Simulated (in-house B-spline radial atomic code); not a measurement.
## Response and correlation of Rg33+

Closed shell [Xe] 4f14 5d10. Computed with an all-electron radial atomic-structure program (B-spline basis): Dirac-Hartree-Fock, relativistic RPA (time-dependent Dirac-Hartree-Fock) for the response and second-order many-body perturbation theory for correlation, no-pair Dirac-Coulomb Hamiltonian, finite nucleus.

The configuration is carried over from the isoelectronic series.

```tsv
multipole (bohr³, bohr⁵, bohr⁷)	uncoupled	coupled RPA
dipole	0.16078	0.13078
quadrupole	0.037626	?
octupole	0.016848	0.017984
```

(1) What is the coupled quadrupole polarisability?

(2) Which subshells carry the dipole polarisability?

(3) What does the dipole shielding factor come to?

Dipole polarisability at imaginary frequency:

```tsv
u (Eh)	α(iu) (bohr³)
0	0.1308
9.91	0.07188
29.7	0.02143
59.5	0.008586
99.1	0.004072
198	0.001315
397	0.0003826
991	6.83e-05
```

(4) What dispersion coefficients follow for two such ions (the dispersion part alone)?

Lowest J = 1 odd-parity excitations:

```tsv
energy (eV)	oscillator strength	leading channel	weight
194.88	5.37e-05	5d5/2 → f5/2	0.928
217.4	0.771	5d5/2 → f7/2	0.621
261.64	7.53	5d3/2 → f5/2	0.727
316.88	1.57	5d3/2 → p1/2	0.993
367.81	1.32	5d5/2 → p3/2	0.989
403.04	0.0822	5d3/2 → p3/2	0.992
442.38	1.21	5p3/2 → s1/2	0.989
552.12	0.000211	5d5/2 → f5/2	0.937
```

Second-order correlation energy by the highest angular momentum of the excited pair (hartree): s -0.05917, p -0.363, d -0.7869, f -1.731, g -1.691, h -0.609, i -0.2821, k -0.1423.

(5) What is the second-order correlation energy at the partial-wave limit?

Answers

(1) 0.038254 atomic units, +2 % against the uncoupled value.

(2) 5d5/2 57.7 %, 5d3/2 34.8 %, 5p3/2 3.9 %.

(3) The dipole shielding factor is 0.705, against the exact N/Z = 78/111 = 0.703 of the non-relativistic theorem.

(4) C6 = (3/π)∫α(iu)²du = 0.1484 hartree·bohr⁶ and C8 = 0.2507 hartree·bohr⁸.

(5) The listed waves sum to -5.6645 hartree; extrapolating the increments as (l + 1/2)⁻⁴ gives -5.9554 hartree, -2.08 eV per electron.

The calculation behind this needed 26 s (wall time) on one thread (processor not recorded).
